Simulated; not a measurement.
A set of 12 reactions (redistribution), with CCSD(T)/CBS values in kJ/mol:

```csv
reaction,ΔE
`[NH2][Hf]([NH2])([NH2])[Cl]` + `F[C]1=[CH][GeH2]1` → `[NH2][Hf]([NH2])([NH2])[F]` + `Cl[C]1=[CH][GeH2]1`,-40.1
`F[SiH](F)N[SiH2]Cl` + `C[O][AlH][Cl]` → `F[SiH](F)N[SiH3]` + `C[O][Al]([Cl])[Cl]`,-48.5
`NB(O)[SiH](F)F` + `OC[SeH]` → `F[SiH](F)[SeH]` + `NB(O)CO`,-124.1
`[SiH3][GeH]([SiH3])[SiH3]` + `C[O][Zn][OH]` → `[SiH3][GeH2][SiH3]` + `C[O][Zn][O][SiH3]`,-77.8
`C[N](C)[Sc]([F])[N](C)C` + `[CH3][Hf]([Cl])([Br])[O][SiH3]` → `C[N](C)[Sc]([F])[O][SiH3]` + `C[N](C)[Hf]([CH3])([Cl])[Br]`,-19.2
`S[SiH2][SnH2][SH]` + `[CH3][AlH][C](=N)O` → `C[SiH2][SnH2][SH]` + `N=[C](O)[AlH][SH]`,-49.3
`[OH][Hf]([F])([F])[SeH]` + `Br[SiH2]Br` → `[OH][Hf]([F])([F])[Br]` + `[SeH][SiH2]Br`,-35.2
`[CH3][Sn]([NH2])([F])[F]` + `C[O][W](=[NH])(=[NH])[Cl]` → `C[O][Sn]([NH2])([F])[F]` + `[CH3][W](=[NH])(=[NH])[Cl]`,87.9
`C[O][Mo]([OH])([F])([F])([F])[O]C` + `O[SiH3]` → `C[O][Mo]([OH])([OH])([F])([F])[O]C` + `F[SiH3]`,4.3
`C=N[SiH](C)F` + `C[SiH2]O[SiH2]O` → `C[SiH](F)O[SiH2]O` + `C=N[SiH2]C`,-8.1
`C[B](C)[GaH2]` + `[SiH3][CH]1[S][GeH2]1` → `C[B]([SiH3])[GaH2]` + `C[CH]1[S][GeH2]1`,63.1
`BOC([SiH3])Br` + `CO[SiH](O)F` → `CO[SiH](O)[SiH3]` + `BOC(F)Br`,219.1
```

Computed with an electronic-structure code on PBE0-D4/def2-TZVP structures; ΔE is electronic, products minus reactants. CCSD(T)/CBS is the MP2 limit (def2-TZVPP, def2-QZVPP) plus CCSD(T) − MP2 in def2-TZVPP, frozen cores. This one scheme is used for every species. DFT in def2-TZVPP. B3LYP here is the variant with VWN-RPA as its local correlation; programs differ in this. Elements past krypton have def2 core potentials. For Br, Ga, Ge, Hf, Mo, Sc, Se, Sn, W outer-core shells are correlated without core-valence functions, which leaves a few kJ/mol of doubt a bond. Scalar relativity is left out up to krypton. Each species was taken in one conformer, which may not be the lowest.

(1) Give the mean, mean absolute and largest difference (level minus CCSD(T)/CBS, kJ/mol) for: r2SCAN-D4, PBE0-D4, B3LYP-D4, ωB97M-V, B2PLYP, PBE, PBE0, B3LYP, CCSD(T)/def2-TZVPP, HF/def2-QZVPP, MP2/def2-QZVPP, SCS-MP2/def2-QZVPP, HF/CBS(def2), MP2/CBS(def2). (Best estimate.)

The largest T1 diagnostic in the set is 0.024, for `C[O][Mo]([OH])([OH])([F])([F])[O]C` (customary mark 0.02).

CCSD(T)/CBS is a level of theory with its own doubt, and the functionals carry their triple-zeta basis error, so these figures describe this set and don't rank the functionals.

Answers

(1) The program gave:
```json
{"level": "r2SCAN-D4", "mean": "0.9", "mean absolute": "5.0", "largest": "-18.4"}
{"level": "PBE0-D4", "mean": "1.3", "mean absolute": "7.5", "largest": "-28.4"}
{"level": "B3LYP-D4", "mean": "1.8", "mean absolute": "5.0", "largest": "-14.8"}
{"level": "ωB97M-V", "mean": "1.7", "mean absolute": "3.9", "largest": "-8.7"}
{"level": "B2PLYP", "mean": "0.5", "mean absolute": "3.8", "largest": "8.6"}
{"level": "PBE", "mean": "1.8", "mean absolute": "10.7", "largest": "-40.4"}
{"level": "PBE0", "mean": "0.9", "mean absolute": "7.4", "largest": "-30.5"}
{"level": "B3LYP", "mean": "1.0", "mean absolute": "6.7", "largest": "-19.5"}
{"level": "CCSD(T)/def2-TZVPP", "mean": "-0.6", "mean absolute": "2.7", "largest": "-7.7"}
{"level": "HF/def2-QZVPP", "mean": "-2.4", "mean absolute": "9.4", "largest": "-41.8"}
{"level": "MP2/def2-QZVPP", "mean": "0.4", "mean absolute": "3.3", "largest": "11.9"}
{"level": "SCS-MP2/def2-QZVPP", "mean": "-0.5", "mean absolute": "3.0", "largest": "-11.1"}
{"level": "HF/CBS(def2)", "mean": "-2.4", "mean absolute": "9.3", "largest": "-42.1"}
{"level": "MP2/CBS(def2)", "mean": "0.7", "mean absolute": "3.8", "largest": "14.2"}
```

Wall times of runs on species here (5 to 20 atoms): PBE0-D4/def2-TZVPP single point (48 runs), 0.55 to 11 s each on 2 to 5 threads, plus one NVIDIA H100 GPU for 9 of the runs; r2SCAN-D4/def2-TZVPP single point (48 runs), 1.4 to 9.5 s each on 2 to 5 threads, plus one NVIDIA H100 GPU for 9 of the runs; wB97M-V/def2-TZVPP single point (48 runs), 2.7 to 28 s each on 2 to 5 threads, plus one NVIDIA H100 GPU for 9 of the runs; CCSD(T)/def2-QZVPP single point, 13 s on 2 threads; PBE0-D4/def2-TZVP relaxation (48 runs), 2.8 s to 3.5 min each on 2 to 5 threads, plus one NVIDIA H100 GPU for 10 of the runs; PBE0-D4/def2-TZVP vibrational analysis (36 runs), 7.5 s to 6.1 min each on 2 to 5 threads, plus one NVIDIA H100 GPU for 6 of the runs. They ran on various AMD EPYC, Arm Neoverse and Intel Xeon processors (where recorded). Some hosts and some GPUs were shared, so the times are rough. The program was a development build.
